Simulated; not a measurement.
Reactions of C₂H₈B₂O (`BCC(B)O`).

Program: an electronic-structure code. Geometries: PBE0-D4/def2-TZVP. ΔE: electronic, gas phase. CCSD(T)/CBS adds triple-zeta CCSD(T) − MP2 to the extrapolated MP2 energy (def2 sets, frozen cores). This one scheme is used for every species. Functionals use def2-TZVPP. For Ge outer-core shells are correlated without core-valence functions, which leaves a few kJ/mol of doubt a bond. Scalar relativity is left out up to krypton. Each species was taken in one conformer, which may not be the lowest. Close contacts that the SMILES don't draw, and that count in the energies: O···B 1.68 Å in `BCO`; O···B 1.67 Å in `BC(O)CC`.

| reaction | B2PLYP (kJ/mol) | CCSD(T)/CBS(def2) (kJ/mol) |
| --- | --- | --- |
| `BCC(B)O` + CH₄ → `BCC(C)O` + BH₃ | 34 | 31 |
| `BCC(B)O` → `BBCOC` | 44 | 54 |
| `BCC(B)O` + CH₃OH → `BCOC` + `BCO` | 36 | 44 |
| `BCC(B)O` → `BCCBO` | -232 | -229 |
| `BCC(B)O` + `CO[SiH2][GeH3]` → `BO[SiH2][GeH3]` + `BC(O)CC` | -208 | -209 |
| `BCC(B)O` → `BB(C)OC` | -171 | -164 |

Largest T1 diagnostic: 0.013, for `BO[SiH2][GeH3]`.

Wall-clock times of runs on species here: CCSD(T)/def2-TZVPP single point (13 runs), 0.55 s to 4.8 min each. They ran on 2 to 4 threads of various AMD EPYC and Arm Neoverse processors (where recorded). Some shared hosts; development build.
